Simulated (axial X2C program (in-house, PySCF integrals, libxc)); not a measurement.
The numbers below are computed, except where a source is named.
## HMtH: input and output of an open-shell CI run

Program: an axial X2C code built on PySCF integrals.

Input and command:
```json
{"zs": [1, 109, 1], "q": 0, "bas": ["dyall-v3z", "dyall-v3z", "dyall-v3z"], "r0": 1.61, "metal": 1, "shells": [[2, [0, 1, 2], 7], [0, [0], 0], [1, [1], 0]], "fix": 0, "emax": 3.2, "nroots": 4}
```
```bash
python soci.py task.json out
```

Keys: zs atomic numbers; q charge; bas basis sets; r0 starting distance in Å; metal index of the metal atom; shells open shells as [l, |m| values, electrons]; fix electron count of the first shell held; emax energy window in eV; nroots roots for each Ω.

Output at H–Mt–H held linear, both bonds 1.717 Å:

```
average of configuration d7 s0 p(π)0
basis functions 237  fitting functions 1131
iter      average energy  largest gradient
   1     -43850.017062649   2.18e+00
   2     -43850.354407618   1.33e-02
   3     -43850.354982362   1.21e-02
   4     -43850.355228151   6.00e-03
   5     -43850.355242531   8.39e-04
   6     -43850.355244041   3.72e-04
   7     -43850.355244259   1.54e-04
   8     -43850.355244279   3.33e-05
   9     -43850.355244280   7.50e-06
converged
CI levels
2*Omega        energy/Eh    cm-1   g(par)  dipole/D  leading shell counts
    5    -43850.49017624        0   6.475    0.000  {'7 0 0': 0.997}
    3    -43850.48734848      621   3.767    0.000  {'7 0 0': 0.997}
    7    -43850.48199323     1796   9.393    0.000  {'7 0 0': 0.997}
    1    -43850.47861192     2538   1.077    0.000  {'7 0 0': 0.998}
    3    -43850.47624303     3058   3.588    0.000  {'7 0 0': 0.998}
    9    -43850.46517051     5488  11.461    0.000  {'7 0 0': 0.999}
    1    -43850.44546733     9812   1.505    0.000  {'7 0 0': 0.997}
    1    -43850.43467503    12181   0.136    0.000  {'7 0 0': 0.997}
    5    -43850.43324163    12496   6.942    0.000  {'7 0 0': 0.997}
    3    -43850.42933435    13353   3.895    0.000  {'7 0 0': 0.998}
    7    -43850.42277819    14792   8.196    0.000  {'7 0 0': 0.999}
    5    -43850.42264697    14821   6.015    0.000  {'7 0 0': 0.998}
    1    -43850.41743588    15965   1.462    0.000  {'7 0 0': 0.997}
    3    -43850.41363485    16799   2.404    0.000  {'7 0 0': 0.997}
    9    -43850.41150336    17267   9.891    0.000  {'7 0 0': 0.998}
    5    -43850.40099738    19572   6.400    0.000  {'7 0 0': 0.997}
   11    -43850.39737482    20368  12.002    0.000  {'7 0 0': 0.999}
    7    -43850.39341421    21237   7.840    0.000  {'7 0 0': 0.998}
```

Dipoles in the output refer to the first atom as origin.

There is no dynamic correlation: spin–orbit spacings and, for f shells, spacings inside one term are the most reliable numbers, splittings between terms come out too wide, and energies between configurations are not reliable, so the lowest level need not be the ground state of the molecule. For d shells the ligand-field splittings (σ, π, δ) and their order can be off by a thousand cm⁻¹ or more. At most 4 roots were kept for each Ω > 0 (twice that for Ω = 0) within 3.2 eV of the lowest, so higher up levels can be missing between those listed; levels with Ω > 0 are doubly degenerate and listed once, Ω = 0 levels singly. Some active spinors are only partly of the character that their shell is named for, so the shell names and counts are nominal. States that fill the shells left empty in the average are placed too high. The molecule was held linear; bending was not examined.

The calculation behind this (3 atoms in its input) took 3.4 s (wall time) on one thread of Arm Neoverse V1. The host was shared, so the time is rough.
